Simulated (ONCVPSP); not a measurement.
PBEsol ONCV dataset for U (Z = 92), scalar-relativistic all-electron reference.

uranium (U), optimised norm-conserving Vanderbilt (ONCV), made with ONCVPSP 4.0.1 (PBEsol, scalar-relativistic). Core [Xe] 4f14 5d10, reference 5f3 6s2 6p6 6d1 7s1 7p1. Waves: 6s+7s: rc 2.30 bohr, ncon 4, nbas 8, qcut 5.5 1/bohr, 2 projectors; 6p+7p: rc 3.10 bohr, ncon 4, nbas 7, qcut 5.3 1/bohr, 2 projectors; 6d: rc 3.90 bohr, ncon 5, nbas 9, qcut 3.7 1/bohr, 1 projector; 5f: rc 1.30 bohr, ncon 3, nbas 6, qcut 8.4 1/bohr, 2 projectors, debl 3.4 Ha. Local part: polynomial inside 0.90 bohr (lpopt 5, dvloc0 0 Ha). Core correction: none.

All-electron outer shells of the reference configuration (PBEsol, scalar-relativistic, ld1.x):

| shell | level (eV) | outermost node (bohr) | outermost maximum (bohr) |
| --- | --- | --- | --- |
| 5p | -208.52 | 0.41 | 0.71 |
| 5d | -100.33 | 0.43 | 0.80 |
| 6s | -49.33 | 0.78 | 1.35 |
| 6p | -24.66 | 0.89 | 1.61 |
| 7s | -5.12 | 1.75 | 3.42 |
| 5f | -4.74 | 0.44 | 1.07 |
| 6d | -3.42 | 1.07 | 2.38 |
| 7p | -1.80 | 2.20 | 4.85 |

Calculated quality:

| Property | Result |
| --- | --- |
| Cutoffs needed | 85 Ha and 135 Ha (the cutoffs (Ha) at which the residual kinetic energy of the hardest occupied pseudo-wave falls to 1 and 0.1 mHa per electron) |
| Ghost test | ghosts flagged at negative energy: s at -555.2 eV, p at -255.9 eV, d at -123.6 eV; GHOST(+) flagged for s at 76.2 eV; a true bound ghost makes a file unfit for plane-wave use |
| Configuration tests | 1 of 4 tests not solved or not reliable |

Generation and tests took about 5.7 s on one core of a shared server CPU.
